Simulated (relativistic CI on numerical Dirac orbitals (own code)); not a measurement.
**One change at a time: Lv⁹⁸⁺**

Base calculation: Dirac-Coulomb-Breit CI, KLI orbitals optimised for each configuration, model QED, unscaled Slater integrals.

Configurations in the expansion (outside the closed core [Ne]): 3s²3p⁶, 3s²3p⁵3d, 3s3p⁶3d, 3s²3p⁵4s, 3s²3p⁵4p, 3s²3p⁵4d, 3s²3p⁵4f, 3s3p⁶4s, 3s3p⁶4p, 3s²3p⁵5s, 3s3p⁶4d, 3p⁶3d4p, 3s²3p⁵5p, 3s3p⁶4f, 3s²3p⁵5d, 3s²3p⁵5f, 3s²3p⁵5g, 3s²3p⁵6s, 3s²3p⁵6p, 3s²3p⁵6d, 3s3p⁶5s, 3s3p⁶5p, 3p⁶3d², 3p⁵3d³, 3p⁵3d²4s, 3p⁵3d²4p, 3p⁵3d²4d, 3p⁵3d²4f, 3p⁶3d4s, 3p⁵3d4s², 3p⁵3d4s4p, 3p⁵3d4s4d, 3p⁵3d4s4f. Double excitations out of closed p, d and f shells are left out; levels of such configurations are missing from the list, as are those of other unlisted configurations, and high levels can miss mixing partners. These lack a partner that the ground configuration has and come out too high: 3s²3p⁵5s, 3s²3p⁵5p, 3s²3p⁵5d, 3s²3p⁵5f, 3s²3p⁵5g.

Variants: (1) P86 correlation estimate; (2) Breit term removed. Shifts of the energy above 3s²3p⁶ ¹S0, in eV, for the lowest level and the first level of each name with at least 55 % of one term (blank where a level changes its place among those of its configuration and J or its character, or is not in the variant):

```
        Level     Base   Δ(1)    Δ(2)
   3s²3p⁶ ¹S0     0.00   0.00    0.00
3s²3p⁵3d ³P°0   433.59  +0.43   +0.90
3s²3p⁵3d ³P°1   456.01  +0.43   +3.35
3s²3p⁵3d ³F°4  1063.27  +0.43  +16.92
3s²3p⁵3d ³D°3  1093.82  +0.43  +14.17
3s²3p⁵3d ¹P°1  1145.73  +0.43  +13.47
3s²3p⁵3d ³F°2  4048.27  +0.43  +41.74
  3s3p⁶3d ³D1  4480.35  +0.54  +14.61
  3s3p⁶3d ³D2  4494.78  +0.54  +16.68
  3s3p⁶3d ³D3  5099.78  +0.54  +26.98
  3s3p⁶3d ¹D2  5128.60  +0.54  +24.99
3s²3p⁵4s ³P°2  6046.02  +1.63  +11.99
3s²3p⁵4s ¹P°1  6054.35  +1.63  +12.38
 3s²3p⁵4p ³D3  7614.86  +1.63  +16.72
```

At this charge energies of transitions that change n are usually good to better than 1 %, and those within a shell (Δn = 0) to a few per cent.

Ionisation energy from the two ground configurations alone: base 16827.3 eV; Breit term removed 16855.9 eV.

LS names give the leading component of a level, which can be under half, so a name can repeat, a term be missing and a line seem to break the LS rules.

Time and hardware: 3 timed runs behind this needed 2.2 to 9.3 s of wall time each, on one thread of Intel Xeon Platinum 8375C (Ice Lake). The hosts were shared with other jobs.
